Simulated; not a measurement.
**Energy profile**

The step: CH₁₂Si₄ ([CH3][Si]([SiH3])([SiH3])[SiH3]) + H₂O + HF → CH₁₀Si₃ ([CH3][SiH]([SiH3])[SiH3]) + SiH₄O ([OH][SiH3]) + HF; bonds formed: Si1–H8, Si2–O9; bonds broken: Si1–Si2, H8–O9 (atoms numbered as in the saddle structure below).

```csv
atom,x (Å),y (Å),z (Å)
Si1,-0.3263,0.0615,-0.4176
Si2,-0.6112,-0.3306,2.0563
Si3,1.6585,-0.7451,-1.4838
Si4,-2.0845,-1.4920,-0.5824
C5,-0.9312,1.8251,-0.6595
H6,2.1780,1.2561,0.2147
F7,2.2830,0.9810,-1.2053
H8,0.6967,0.4064,1.0448
O9,1.8681,1.2763,1.1872
H10,0.3536,0.0001,3.1381
H11,-1.8590,0.4406,2.2623
H12,-0.8371,-1.7957,2.0621
H13,0.9914,-2.1249,-1.6094
H14,2.7677,-1.2065,-0.5927
H15,1.8221,-0.4898,-2.9405
H16,-3.2141,-1.1967,0.3422
H17,-2.5759,-1.3677,-1.9828
H18,-1.5883,-2.8660,-0.3351
H19,-1.7878,2.0733,-0.0306
H20,-1.2252,1.9415,-1.7062
H21,-0.1218,2.5303,-0.4641
H22,2.5434,0.8228,1.7023
```

Electronic energies by CCSD(T) at an estimated basis limit (MP2 extrapolated from triple and quadruple zeta, plus CCSD(T) − MP2 in triple zeta), on PBE0-D4/def2-TZVP structures; CH₁₅FOSi₄, closed shell; no counterpoise correction. Basis: def2-TZVPP and def2-QZVPP; cores frozen in the correlated methods. Extrapolation: Hartree–Fock as exp(−7.88 √X), correlation as X^−2.97.

(1) Give the profile in eV, counted from the separated reactants. (To be estimated.)

T1 diagnostic: at most 0.015.

Answers

(1) The calculation gives:
```tsv
point	eV
separated: CH₁₂Si₄ (linked as [CH3][Si]([SiH3])([SiH3])[SiH3]; Si1, Si2, Si3, Si4, C5, H10, H11, H12, H13, H14, H15, H16, H17, H18, H19, H20, H21; singlet) + HF (H6, F7; singlet) + H₂O (H8, O9, H22; singlet)	0.000
start structure	-0.550
saddle	1.782
end structure	-1.240
separated: CH₁₀Si₃ (linked as [CH3][SiH]([SiH3])[SiH3]; Si1, Si3, Si4, C5, H8, H13, H14, H15, H16, H17, H18, H19, H20, H21; singlet) + SiH₄O (linked as [OH][SiH3]; Si2, O9, H10, H11, H12, H22; singlet) + HF (H6, F7; singlet)	-0.714
```

For scale, one of the runs: CCSD(T)/def2-TZVPP, 471 basis functions, launched by `dft run in.yaml --threads 4 --pin off --events-out ev --progress --plain --max-ram 46080MiB --backend cuda --devices 0, --max-vram 37GiB`. Hardware: 4 CPU threads of an AMD EPYC 7R13 and a share of one NVIDIA H100, shared host. Wall time 32 s; peak host memory 1.1 GiB.
